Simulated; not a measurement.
Question: The table gives one normalised radial function P(r) = r R(r) (large component) of Fm52+ in [Kr] 4d10 4f2 (r in bohr). Method: Dirac Kohn-Sham, relativistic LDA (MacDonald-Vosko exchange, VWN5 correlation), spin-unpolarised, spherical densities, finite nucleus; open shells fill j = l - 1/2 first; Fermi nuclear charge, rms radius 5.89 fm (estimated from 0.836 A^(1/3) + 0.57 fm); computed with a radial shooting solver on a logarithmic mesh with Libxc functionals.

| r | P |
|---|---|
| 0.0009424 | 0.0083 |
| 0.001217 | 0.0131 |
| 0.00156 | 0.0205 |
| 0.002015 | 0.0323 |
| 0.002582 | 0.0497 |
| 0.003336 | 0.0770 |
| 0.004274 | 0.1165 |
| 0.005521 | 0.1758 |
| 0.007132 | 0.2602 |
| 0.00914 | 0.3712 |
| 0.01181 | 0.5175 |
| 0.01513 | 0.6829 |
| 0.01954 | 0.8526 |
| 0.02525 | 0.9682 |
| 0.03235 | 0.9484 |
| 0.04179 | 0.6963 |
| 0.05355 | 0.1756 |
| 0.06917 | -0.5670 |
| 0.08936 | -1.2159 |
| 0.1145 | -1.3129 |
| 0.1479 | -0.5488 |
| 0.1895 | 0.7975 |
| 0.2448 | 1.9649 |
| 0.3138 | 2.1297 |
| 0.4053 | 1.3937 |
| 0.5236 | 0.5436 |
| 0.6709 | 0.1227 |
| 0.8667 | 0.0127 |
| 1.111 | 0.0006 |
| 1.435 | 0.0000 |

Which n and l does it have? It may be an empty orbital.

Answer: n = 4, l = 1: the number of nodes gives n - l - 1 = 2, the rise at small r points to l (this Dirac orbital starts outside the nucleus as r^gamma with gamma = sqrt((l + 1)^2 - (Z/c)^2) = 1.86; the j = 3/2 orbital of l + 1 starts with the same power, but with a smaller coefficient, and then steepens), and the extent must fit the shell. The curve is that of 4p3/2; the two j differ most near the nucleus, where j = l - 1/2 has the larger amplitude, and in heavy atoms j = l - 1/2 is also the more compact. 4p3/2: eigenvalue -3555.0 eV, 2 radial nodes at r = 0.0571, 0.165 bohr, <r> = 0.293 bohr, 90 % of the charge inside 0.419 bohr.

The run behind this took 0.11 s on one thread (processor not recorded).
